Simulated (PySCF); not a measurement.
A PySCF script (with the pyscf-properties extension) for the NMR shieldings of SMILES O=CO/C=[CH]\[GeH2][SiH3], C3H8GeO2Si, on a GFN2-xTB geometry:

```python
import basis_set_exchange as bse
import numpy as np
from pyscf import gto, dft
from pyscf.prop import nmr

atoms = """
O    -0.881231    0.181571    1.482562
C    -1.537029    0.945131    0.829529
O    -1.946201    0.811552   -0.408260
C    -1.692792   -0.333968   -1.160877
C    -0.657395   -1.153240   -1.089321
Ge    0.948729   -1.114840    0.052840
Si    1.927306    0.956366    0.521333
H    -1.918621    1.902325    1.226614
H    -2.504246   -0.452486   -1.871480
H    -0.688644   -1.971370   -1.797280
H     1.873771   -1.979707   -0.809730
H     0.646395   -2.050345    1.190314
H     1.999643    1.220858    1.954510
H     3.278756    1.014495   -0.038360
H     1.147145    2.031649   -0.104307
"""
names = dict.fromkeys(["O", "C", "Ge", "Si", "H"], "pcSseg-1")
basis = {el: gto.basis.parse(bse.get_basis(n, elements=[el], fmt="nwchem")) for el, n in names.items()}
mol = gto.M(atom=atoms, basis=basis, charge=0, verbose=0)
mf = dft.RKS(mol, xc="PBE0")
mf.grids.level = 2
mf.grids.alignment = dft.numint.BLKSIZE   # the property module wants whole blocks of grid points
mf.conv_tol = 1e-9
mf.kernel()

calc = nmr.RKS(mf)   # GIAO
C = mf.mo_coeff
Co = C[:, mf.mo_occ > 0]
resp = mf.gen_response(singlet=True, hermi=2)
def vind(x):   # induced exchange potential for any number of trial vectors
    d = np.einsum("pi,xij,qj->xpq", C, 2 * x.reshape(-1, C.shape[1], Co.shape[1]), Co, optimize=True)
    return np.einsum("xpq,pi,qj->xij", resp(d - d.transpose(0, 2, 1)), C, Co, optimize=True).ravel()
mo1, _ = nmr.rhf.solve_mo1(calc, with_cphf=vind)
sigma = calc.kernel(mo1)
for i, s in enumerate(sigma):   # ppm
    print("%2d %-2s %9.2f" % (i, mol.atom_pure_symbol(i), np.trace(s) / 3))
```

**Question.** What are the results?

**Answer.** 
```
 0 O    -102.33
 1 C      19.49
 2 O      75.00
 3 C      30.48
 4 C      62.31
 5 Ge   1615.19
 6 Si    455.12
 7 H      23.65
 8 H      24.69
 9 H      25.65
10 H      27.74
11 H      27.19
12 H      28.07
13 H      28.22
14 H      28.30
```

These numbers come from an equivalent density-fitted implementation of the same equations, which agrees with the script to about 0.01 ppm for H and up to a few tenths of a ppm for heavy atoms, so last digits may differ.

Relativistic effects, spin–orbit coupling among them, are left out; they matter for Ge and for the light atoms bonded to it.

Size and cost of the density-fitted run: 190 basis functions, 72 s wall time on 1 thread of an Arm Neoverse N1, shared host; peak memory 0.98 GiB.
